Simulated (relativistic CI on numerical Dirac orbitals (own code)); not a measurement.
Computed by Dirac-Coulomb-Breit CI, KLI orbitals optimised for each configuration, a model potential for QED, unscaled Slater integrals (own radial code, finite nucleus).

Configuration list (outside the closed core 1s2): 2s2.2p2, 2s.2p3, 2p4, 2s2.2p.3s, 2s2.2p.3p, 2s2.2p.3d, 2p3.3s, 2p3.3p, 2s.2p2.3s, 2p3.3d, 2s.2p2.3p, 2s2.2p.4s, 2s.2p2.3d, 2s2.2p.4p, 2s2.2p.4d, 2s2.3s2, 2s2.2p.4f, 2s2.3s.3p, 2s2.3s.3d, 2s2.2p.5s, 2s2.3p2, 2s2.2p.5p, 2s2.2p.5d, 2s2.2p.5f, 2s2.2p.5g, 2s2.3p.3d, 2s2.3d2, 2s.2p.3s2, 2s.2p2.4s, 2s.2p2.4p, 2s.2p.3s.3p, 2s.2p2.4d, 2s.2p2.4f, 2s.2p.3s.3d, 2s.2p.3p2, 2s.2p.3p.3d. Levels of other configurations are missing.

At this charge energies of transitions that change n are usually good to better than 1 %, and those within a shell (Δn = 0) to a few per cent.

Outline of the computed level scheme of Bh CII. Lowest level of each configuration: 2s2.2p2 3P_0 at 0.0 eV; 2s.2p3 3P°_2 at 9267.8 eV; 2p4 3P_2 at 18761.9 eV; 2s2.2p.3s 3P°_0 at 26638.9 eV; 2s2.2p.3p 3D_1 at 26787.7 eV; 2s.2p2.3s 5P_1 at 27169.4 eV; 2s.2p2.3p 3P°_1 at 27339.2 eV; 2s2.2p.3d 3F°_2 at 29505.2 eV; 2s.2p2.3d 3D_1 at 30041.6 eV.

Some strong electric-dipole decays among the lowest 42 levels: 2s2.2p.3d 3D°_1 → 2s2.2p2 3P_0 (1.0e+16 s⁻¹); 2s.2p2.3d 3D_3 → 2s.2p3 3P°_2 (7.1e+15 s⁻¹); 2s2.2p.3d 3F°_3 → 2s2.2p2 1D_2 (7.0e+15 s⁻¹); 2s.2p2.3d 3D_2 → 2s.2p3 1P°_1 (6.3e+15 s⁻¹); 2s2.2p.3d 3P°_2 → 2s2.2p2 3P_1 (6.3e+15 s⁻¹); 2s.2p2.3p 3P°_1 → 2s2.2p2 3P_0 (3.1e+15 s⁻¹); 2s2.2p.3s 3P°_0 → 2s2.2p2 3P_1 (1.8e+15 s⁻¹); 2s.2p2.3s 3P_0 → 2s.2p3 1P°_1 (1.7e+15 s⁻¹).

LS names give the leading component of a level, which can be under half, so a name can repeat, a term be missing and a line seem to break the LS rules.

Cost: the calculation behind this needed 3.5 s on one thread (processor not recorded).
